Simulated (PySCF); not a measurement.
Write Cartesian coordinates for cis-Mo(NH3)2(CO)4 (`[NH3]->[Mo](<-[NH3])(<-[C-]#[O+])(<-[C-]#[O+])(<-[C-]#[O+])<-[C-]#[O+]`) as optimised with PBE0-D3(BJ)/def2-SVP. (Singlet state.)

```
atom  x, y, z in Å
Mo1   -0.3028    0.0008   -0.3039
N2    -0.2074   -0.0033    2.0327
H3    -1.1206   -0.3263    2.3501
H4    -0.0689    0.9174    2.4467
H5     0.4789   -0.6299    2.4528
C6    -0.3016   -0.0065   -2.2570
O7    -0.2994   -0.0105   -3.4156
N8     2.0309   -0.0055   -0.1701
H9     2.3685    0.4170   -1.0344
H10    2.4367   -0.9392   -0.1297
H11    2.4421    0.5344    0.5913
C12   -2.2554    0.0178   -0.3388
O13   -3.4140    0.0268   -0.3578
C14   -0.3750    2.0261   -0.3975
O15   -0.4900    3.1659   -0.5177
C16   -0.4103   -2.0236   -0.3855
O17   -0.5402   -3.1621   -0.5054
```

Orientation and origin are arbitrary. Atoms count from 1 in this order. The C–Mo distances run from 1.953 Å (Mo1–C12) to 2.029 Å (Mo1–C16), a spread of 0.076 Å. Mo1 (molybdenum bonded to 4 C and 2 N) is octahedral (the three widest angles are 177.7°, 177.6° and 172.9°, the others run from 84.4° to 93.4°). N2 (nitrogen bonded to Mo and 3 H) is distorted tetrahedral (angles from 106.0° to 116.1°).

Bonds between heavy atoms (Å): Mo1–N2 2.339, Mo1–C6 1.953, Mo1–N8 2.338, Mo1–C12 1.953, Mo1–C14 2.029, Mo1–C16 2.029, C6–O7 1.159, C12–O13 1.159, C14–O15 1.152, C16–O17 1.152.

Computed, not measured: PBE0-D3(BJ)/def2-SVP geometry optimisation, gas phase, def2 core potentials past Kr (PySCF 2.14.0).

Point group: near C2, missed by 0.11 Å at most; the miss may be what the optimiser left on a soft mode. PBE0-D3(BJ)/def2-SVP frequencies: not computed here.

Cost: the PBE0-D3(BJ)/def2-SVP geometry optimisation behind this (17 atoms in its input) took 5.4 min of wall time on one thread of Arm Neoverse V1, with a peak memory of 0.94 GiB. The host was shared with other jobs, which can slow a run.
